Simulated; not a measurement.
Values are calculated unless marked as measured or tabulated.
Es5+, configuration [Rn] 5f8 (the NIST ground configuration). Code: a radial shooting solver on a logarithmic mesh with Libxc functionals. Model: Dirac Kohn-Sham, PBE, spin-unpolarised, spherical densities, finite nucleus; open shells are shared between the two j in proportion to 2j + 1; Fermi nuclear charge, rms radius 5.85 fm (estimated from 0.836 A^(1/3) + 0.57 fm).

Normalised radial functions P(r) = r R(r) (large component), r in bohr:

r	6p3/2
0.002515	0.0091
0.003355	0.0149
0.004511	0.0244
0.006016	0.0387
0.008024	0.0595
0.01079	0.0891
0.01439	0.1250
0.01919	0.1624
0.0258	0.1878
0.03441	0.1758
0.0459	0.1010
0.06171	-0.0465
0.0823	-0.2041
0.1098	-0.2521
0.1476	-0.0748
0.1968	0.2329
0.2647	0.3482
0.353	0.0300
0.4708	-0.4329
0.633	-0.4403
0.8442	0.1517
1.126	0.7943
1.514	0.9560
2.019	0.6474
2.693	0.2654
3.621	0.0575
4.829	0.0060

6p3/2: eigenvalue -77.554 eV, 4 radial nodes at r = 0.0568, 0.159, 0.359, 0.795 bohr, <r> = 1.54 bohr, 90 % of the charge inside 2.19 bohr.

The run behind this took 0.25 s on one thread (processor not recorded).
